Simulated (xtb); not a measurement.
xtb input (GFN-FF):

```bash
xtb mol.xyz --gfnff --opt tight --chrg 0 --uhf 0
```
mol.xyz:
```
2

Ag    -0.00000000    -0.00000000    -0.03373082
H      0.00000000     0.00000000     1.58534856
```

End of the output:

```
         :::::::::::::::::::::::::::::::::::::::::::::::::::::
         ::                     SUMMARY                     ::
         :::::::::::::::::::::::::::::::::::::::::::::::::::::
         :: total energy              -0.059366296814 Eh    ::
         :: gradient norm              0.000120541840 Eh/a0 ::
         ::.................................................::
         :: bond energy               -0.057474299655 Eh    ::
         :: angle energy               0.000000000000 Eh    ::
         :: torsion energy             0.000000000000 Eh    ::
         :: repulsion energy           0.000195301434 Eh    ::
         :: electrostat energy        -0.001849129730 Eh    ::
         :: dispersion energy         -0.000238168863 Eh    ::
         :: HB energy                  0.000000000000 Eh    ::
         :: XB energy                  0.000000000000 Eh    ::
         :: bonded atm energy          0.000000000000 Eh    ::
         :: external energy            0.000000000000 Eh    ::
         :: add. restraining           0.000000000000 Eh    ::
         :: total charge              -0.000000000000 e     ::
         :::::::::::::::::::::::::::::::::::::::::::::::::::::

           -------------------------------------------------
          |                Property Printout                |
           -------------------------------------------------

molecular dipole:
                 x           y           z       tot (Debye)
 q only:        0.000       0.000      -0.173       0.440
           -------------------------------------------------
          |                Geometry Summary                 |
           -------------------------------------------------

      molecular mass/u    :      108.8760904
   center of mass at/Å    :        0.0000000       0.0000000      -0.0628913
  moments of inertia/u·Å² :        0.1002405E-57   0.2916770E+01   0.2916770E+01
rotational constants/cm⁻¹ :        0.1681719E+60   0.5779554E+01   0.5779554E+01

 * 1 selected distances

     #   Z          #   Z                                           value/Å
     0   0          0   0                                         0.0000000 (max)

 * 0 distinct bonds (by element types)

   Z      Z             #   av. dist./Å        max./Å        min./Å

optimized geometry written to: xtbopt.xyz

           -------------------------------------------------
          | TOTAL ENERGY               -0.059366296814 Eh   |
          | GRADIENT NORM               0.000120541840 Eh/α |
           -------------------------------------------------
########################################################################
[WARNING] Runtime exception occurred
-1- gfnff_setup: Could not read topology file.
########################################################################

------------------------------------------------------------------------
------------------------------------------------------------------------
 total:
 SCF:
 ANC optimizer:
```
